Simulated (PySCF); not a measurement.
# Nonlinear optical response: `C[Se]C#Cc1ncncn1`, C$_{6}$H$_{5}$N$_{3}$Se

Geometry:
| atom | x (Å) | y (Å) | z (Å) |
| --- | --- | --- | --- |
| C1 | 4.191 | -0.268 | 0.152 |
| Se2 | 3.426 | 1.525 | 0.090 |
| C3 | 1.681 | 1.057 | 0.048 |
| C4 | 0.493 | 0.775 | 0.018 |
| C5 | -0.891 | 0.435 | -0.017 |
| N6 | -1.212 | -0.867 | 0.003 |
| C7 | -2.512 | -1.117 | -0.031 |
| N8 | -3.482 | -0.207 | -0.082 |
| C9 | -3.047 | 1.051 | -0.097 |
| N10 | -1.780 | 1.437 | -0.067 |
| H11 | 3.905 | -0.825 | -0.748 |
| H12 | 5.280 | -0.131 | 0.179 |
| H13 | 3.853 | -0.785 | 1.057 |
| H14 | -2.816 | -2.171 | -0.016 |
| H15 | -3.806 | 1.842 | -0.138 |

Theory: quadratic response CAM-B3LYP/aug-cc-pVDZ first hyperpolarisability, Taylor convention, gas phase in PySCF. Geometry: PBE0-D3(BJ)/def2-SVP.

The calculation is non-relativistic, which matters for the atoms heavier than Zn.

(1) What is the first hyperpolarisability, and how does it disperse?

(2) Which lowest excitations, dipole and polarisabilities go with it?

## Answers

(1) In au, Taylor convention; the vector part is βᵢ = ⅓ Σⱼ (βᵢⱼⱼ + βⱼᵢⱼ + βⱼⱼᵢ); β∥ is 3/5 of the vector part along the dipole, the dipole points from − to +:
```
                   process  λ (nm)  β vector norm      β∥   β HRS  depolarisation ratio
           static β(0;0,0)       ∞         2095.8  1060.1   915.1                  4.26
second harmonic β(−2ω;ω,ω)    1907         2388.9  1206.6  1039.3                  4.31
         Pockels β(−ω;ω,0)    1907         2187.1  1105.8       –                     –
second harmonic β(−2ω;ω,ω)    1064         3311.1  1666.6  1428.6                  4.44
         Pockels β(−ω;ω,0)    1064         2411.9  1218.0       –                     –
```

(2) S1 4.45 eV (f = 0.547); S2 4.50 eV (f = 0.000); S3 4.52 eV (f = 0.000); dipole 2.60 D; isotropic α 132.1 au static, 132.9 au at 1907 nm, 134.9 au at 1064 nm, 135.6 au at 953.5 nm, 145.3 au at 532 nm.

The PySCF run behind this (15 atoms in its input) took 1.9 min on one thread of Arm Neoverse V1, with a peak memory of 1.3 GiB. The host was shared, so the time is rough.
